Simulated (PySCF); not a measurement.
**How a change of structure moves an absorption spectrum**

Method: TDDFT PBE0/def2-SVPD, vertical, gas phase, core orbitals frozen in the response in PySCF 2.14.0, density-fitted response routines. Geometries: GFN2-xTB; one conformer of each isolated species. Triplets are in the Tamm–Dancoff approximation.

Parent: `C#CP(C)C=C`, with lowest singlet excitation energy 5.23 eV, S1–T1 gap 1.17 eV, mean static polarisability 84.5 au, lowest triplet energy 4.06 eV. Its spectrum: 5.23 eV (f 0.041); 5.51 eV (f 0.089); 5.92 eV (f 0.094); 6.40 eV (f 0.004); 6.57 eV (f 0.013).

Problem. Give the shifts from the parent for: vinyl replaced by COCH3 (`C#CP(C)C(C)=O`); vinyl replaced by C2H5 (`C#CP(C)CC`); ethynyl replaced by CH2SiH3 (`C=CP(C)C[SiH3]`); vinyl replaced by nPr (`C#CP(C)CCC`); vinyl replaced by CH2PH2 (`C#CP(C)CP`); ethynyl replaced by propargyl (`C#CCP(C)C=C`).

Solution. 

```tsv
change	SMILES	Δ S1 (eV)	Δ S1−T1 (eV)	Δ α (au)	Δ T1 (eV)
vinyl replaced by COCH3	C#CP(C)C(C)=O	-1.33	-0.54	+2.8	-0.79
vinyl replaced by C2H5	C#CP(C)CC	+0.11	-0.55	+1.0	+0.66
ethynyl replaced by CH2SiH3	C=CP(C)C[SiH3]	-0.13	+0.10	+18.4	-0.23
vinyl replaced by nPr	C#CP(C)CCC	+0.12	-0.53	+13.5	+0.65
vinyl replaced by CH2PH2	C#CP(C)CP	+0.08	-0.55	+14.3	+0.62
ethynyl replaced by propargyl	C#CCP(C)C=C	-0.09	-0.25	+11.9	+0.16
```

S1 falls most with vinyl replaced by COCH3 (-1.33 eV), and it rises most with vinyl replaced by nPr (+0.12 eV). S1 is simply the lowest singlet of each species and needn't be the same kind of state throughout. Over these 6 changes the shifts of S1 and of the HOMO–LUMO gap correlate with r = 0.85.

Run times: 7 timed runs behind this (TDDFT PBE0/def2-SVPD; inputs of 13 to 18 atoms) needed 35 s to 2.4 min of wall time each (median 73 s), on one thread of Arm Neoverse V1 (where recorded). Some hosts were shared with other jobs.
